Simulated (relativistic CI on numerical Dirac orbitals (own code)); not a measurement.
## Energy levels of Bh97+

Calculated at this level of theory: Dirac-Coulomb-Breit CI, orbitals from a KLI potential per configuration, model QED, unscaled Slater integrals (own radial code, finite nucleus).

Configuration list (outside the closed core 1s2): 2s2 2p6, 2s2 2p5 3s, 2s2 2p5 3p, 2s2 2p5 3d, 2s 2p6 3s, 2s 2p6 3p, 2s2 2p5 4s, 2s2 2p5 4p, 2s 2p6 3d, 2s2 2p5 4d, 2s2 2p4 3s2, 2s2 2p5 4f, 2s2 2p4 3s 3p, 2s2 2p4 3s 3d, 2s2 2p4 3p2, 2s2 2p4 3p 3d. Levels of other configurations are missing.

```csv
No.,Configuration,Term,J,E (Ry),%,Next component (%),jj configuration (%)
1,2s2 2p6,1S,0,0.00,100,,closed (100)
2,2s2 2p5 3s,3P°,2,1243.83,100,,2p3/2^3 3s (100)
3,2s2 2p5 3s,1P°,1,1244.97,67,33 3P°,2p3/2^3 3s (100)
4,2s2 2p5 3p,3D,2,1263.88,50,33 1D,2p3/2^3 3p1/2 (100)
5,2s2 2p5 3p,3P,1,1264.02,50,30 3S,2p3/2^3 3p1/2 (100)
6,2s2 2p5 3p,3D,3,1441.10,100,,2p3/2^3 3p3/2 (100)
7,2s2 2p5 3p,1P,1,1441.26,56,37 3S,2p3/2^3 3p3/2 (100)
8,2s2 2p5 3p,3P,2,1442.86,67,33 1D,2p3/2^3 3p3/2 (100)
9,2s2 2p5 3p,1S,0,1450.21,65,35 3P,2p3/2^3 3p3/2 (100)
10,2s2 2p5 3d,3P°,0,1460.01,100,,2p3/2^3 3d3/2 (100)
11,2s2 2p5 3d,3F°,3,1460.47,53,40 1F°,2p3/2^3 3d3/2 (100)
12,2s2 2p5 3d,3P°,1,1460.97,58,38 3D°,2p3/2^3 3d3/2 (100)
13,2s2 2p5 3d,3D°,2,1461.85,54,19 1D°,2p3/2^3 3d3/2 (100)
14,2s2 2p5 3d,3F°,4,1494.56,100,,2p3/2^3 3d5/2 (100)
15,2s2 2p5 3d,1D°,2,1495.63,47,42 3P°,2p3/2^3 3d5/2 (100)
16,2s2 2p5 3d,3D°,3,1496.73,71,27 1F°,2p3/2^3 3d5/2 (100)
17,2s2 2p5 3d,1P°,1,1499.74,62,26 3P°,2p3/2^3 3d5/2 (100)
18,2s2 2p5 4s,3P°,2,1868.36,100,,2p3/2^3 4s (100)
19,2s2 2p5 4s,1P°,1,1868.68,65,33 3P°,2p3/2^3 4s (98)
20,2s2 2p5 3s,3P°,0,1871.23,100,,2p1/2 2p3/2^4 3s (100)
21,2s2 2p5 3s,3P°,1,1871.41,65,33 1P°,2p1/2 2p3/2^4 3s (98)
22,2s2 2p5 4p,3D,2,1876.38,50,33 1D,2p3/2^3 4p1/2 (100)
23,2s2 2p5 4p,3P,1,1876.44,50,30 3S,2p3/2^3 4p1/2 (100)
24,2s2 2p5 3p,3D,1,1889.81,74,22 1P,2p1/2 2p3/2^4 3p1/2 (100)
25,2s2 2p5 3p,3P,0,1897.53,65,34 1S,2p1/2 2p3/2^4 3p1/2 (99)
26,2s 2p6 3s,3S,1,1935.60,99,1 2s2 2p5 4p 1P,2s 3s (99)
27,2s 2p6 3s,1S,0,1940.93,96,3 2s2 2p5 4p 1S,2s 3s (96)
28,2s2 2p5 4p,3D,3,1948.83,100,,2p3/2^3 4p3/2 (100)
29,2s2 2p5 4p,1P,1,1949.06,55,36 3S,2p3/2^3 4p3/2 (99)
30,2s2 2p5 4p,3P,2,1949.50,67,33 1D,2p3/2^3 4p3/2 (100)
31,2s2 2p5 4p,1S,0,1952.56,63,32 3P,2p3/2^3 4p3/2 (96)
32,2s 2p6 3p,3P°,1,1955.41,49,24 1P°,2s 3p1/2 (73)
33,2s2 2p5 4d,3P°,0,1955.45,57,43 2s 2p6 3p 3P°,2p3/2^3 4d3/2 (57)
34,2s2 2p5 4d,3F°,3,1956.15,53,40 1F°,2p3/2^3 4d3/2 (100)
35,2s2 2p5 4d,3D°,2,1956.66,54,19 1D°,2p3/2^3 4d3/2 (100)
36,2s2 2p5 4d,3P°,1,1956.69,41,28 3D°,2p3/2^3 4d3/2 (73)
37,2s 2p6 3p,3P°,0,1956.75,57,43 2s2 2p5 4d 3P°,2s 3p1/2 (57)
38,2s2 2p5 4d,3F°,4,1970.90,100,,2p3/2^3 4d5/2 (100)
39,2s2 2p5 4d,1D°,2,1971.30,47,42 3P°,2p3/2^3 4d5/2 (100)
40,2s2 2p5 4d,3D°,3,1971.72,71,27 1F°,2p3/2^3 4d5/2 (100)
41,2s2 2p5 4d,1P°,1,1972.78,62,27 3P°,2p3/2^3 4d5/2 (100)
42,2s2 2p5 4f,3G,4,1974.48,53,43 1G,2p3/2^3 4f5/2 (100)
43,2s2 2p5 4f,3D,1,1974.55,100,,2p3/2^3 4f5/2 (100)
44,2s2 2p5 4f,3F,2,1974.81,50,42 3D,2p3/2^3 4f5/2 (100)
45,2s2 2p5 4f,3F,3,1974.93,50,23 1F,2p3/2^3 4f5/2 (100)
46,2s2 2p5 4f,3G,5,1981.14,100,,2p3/2^3 4f7/2 (100)
47,2s2 2p5 4f,1D,2,1981.40,58,36 3D,2p3/2^3 4f7/2 (100)
48,2s2 2p5 4f,1F,3,1981.48,43,41 3D,2p3/2^3 4f7/2 (100)
49,2s2 2p5 4f,3F,4,1981.59,72,23 1G,2p3/2^3 4f7/2 (100)
50,2s2 2p5 3p,3D,2,2069.05,50,33 1D,2p1/2 2p3/2^4 3p3/2 (100)
51,2s2 2p5 3p,3P,1,2069.25,50,29 3S,2p1/2 2p3/2^4 3p3/2 (100)
52,2s2 2p5 3d,3F°,2,2088.39,75,20 1D°,2p1/2 2p3/2^4 3d3/2 (100)
53,2s2 2p5 3d,3D°,1,2090.35,50,34 1P°,2p1/2 2p3/2^4 3d3/2 (100)
54,2s2 2p5 3d,3P°,2,2123.38,47,35 3D°,2p1/2 2p3/2^4 3d5/2 (99)
55,2s2 2p5 3d,3F°,3,2123.61,44,33 1F°,2p1/2 2p3/2^4 3d5/2 (100)
56,2s 2p6 3p,3P°,2,2133.92,99,1 2s2 2p5 3d 3P°,2s 3p3/2 (99)
57,2s 2p6 3p,1P°,1,2134.78,67,33 3P°,2s 3p3/2 (100)
58,2s 2p6 3d,3D,1,2153.37,100,,2s 3d3/2 (100)
59,2s 2p6 3d,3D,2,2153.51,62,37 1D,2s 3d3/2 (100)
60,2s 2p6 3d,3D,3,2187.53,100,,2s 3d5/2 (100)
61,2s 2p6 3d,1D,2,2189.12,62,37 3D,2s 3d5/2 (100)
62,2s2 2p5 4s,3P°,1,2496.35,67,33 1P°,2p1/2 2p3/2^4 4s (100)
63,2s2 2p5 4s,3P°,0,2496.35,100,,2p1/2 2p3/2^4 4s (100)
64,2s2 2p4 3s2,3P,2,2500.05,66,33 1D,2p3/2^2 (99)
65,2s2 2p5 4p,3D,1,2503.83,74,22 1P,2p1/2 2p3/2^4 4p1/2 (100)
66,2s2 2p5 4p,3P,0,2506.54,66,34 1S,2p1/2 2p3/2^4 4p1/2 (100)
67,2s2 2p4 3s2,1S,0,2508.22,66,33 3P,2p3/2^2 (99)
68,2s2 2p4 3s 3p,5P°,2,2515.34,23,23 3D°,2p3/2^2 3s 3p1/2 (100)
69,2s2 2p4 3s 3p,3D°,3,2516.88,40,23 5D°,2p3/2^2 3s 3p1/2 (100)
70,2s2 2p4 3s 3p,1D°,2,2518.02,25,23 3D°,2p3/2^2 3s 3p1/2 (100)
```

Energies count from the lowest computed level; ° marks odd parity. Filled j subshells are mostly left out of the jj labels.

The mean weight of the leading LS term, summed over parents, in these 70 levels is 67 %, and that of the leading jj configuration (from the same eigenvectors) 98 %, so jj coupling describes them better and the LS labels are nominal.

At this charge energies of transitions that change n are usually good to better than 1 %, and those within a shell (Δn = 0) to a few per cent.

LS names give the leading component of a level, which can be under half, so a name can repeat, a term be missing and a line seem to break the LS rules.

Time and hardware: the calculation behind this took 0.59 s on one thread (processor not recorded).
